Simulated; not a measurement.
Gas-phase electronic energies from the program, PBE0-D4/def2-TZVP geometries. CCSD(T)/CBS adds triple-zeta CCSD(T) − MP2 to the extrapolated MP2 energy (def2 sets, frozen cores). DFT in def2-TZVPP. B3LYP here is the variant with VWN-RPA as its local correlation; programs differ in this. Each species was taken in one conformer, which may not be the lowest.

Consider the ligand exchange at the Si–C bond: `[OH][Al]([F])[CH2][SiH3]` + `OB(Cl)CF` → `FCB(Cl)O[SiH3]` + `[CH3][Al]([OH])[F]`.

| level | ΔE (kJ/mol) |
| --- | --- |
| B2PLYP | -95.5 |
| PBE | -78.1 |
| r2SCAN | -88.3 |
| PBE0 | -81.4 |
| B3LYP | -95.2 |
| SCS-MP2/def2-TZVPP | -95.8 |
| HF/def2-QZVPP | -111.3 |
| MP2/def2-QZVPP | -93.4 |

Task: What does CCSD(T)/CBS give? (Estimate.)

Result: The calculation gave: -92.0 kJ/mol. The listed levels differ from it by -3.5, 13.9, 3.7, 10.6, -3.2, -3.8, -19.3, -1.4 kJ/mol.

Largest T1 diagnostic among the species: 0.012.

From PBE to PBE0 (25 % exact exchange), in def2-TZVPP and without D4, ΔE moves by −3.3 kJ/mol. In def2-TZVPP, CCSD(T) changes the Hartree–Fock value by +19.6 kJ/mol (the triples alone add +2.4 kJ/mol) and MP2 changes it by +17.9 kJ/mol.

CCSD(T)/CBS has its own doubt, a few kJ/mol and more with outer-core shells, so smaller differences from it don't rank the levels.

Wall times of runs on species here (8 to 11 atoms): PBE0-D4/def2-TZVPP single point (4 runs), 1.8 to 3.2 s each; CCSD(T)/def2-TZVPP single point (4 runs), 35 s to 3.9 min each. They ran on 2 to 4 threads of Arm Neoverse V2 (where recorded). Some hosts were shared with other jobs. The program was a development build.
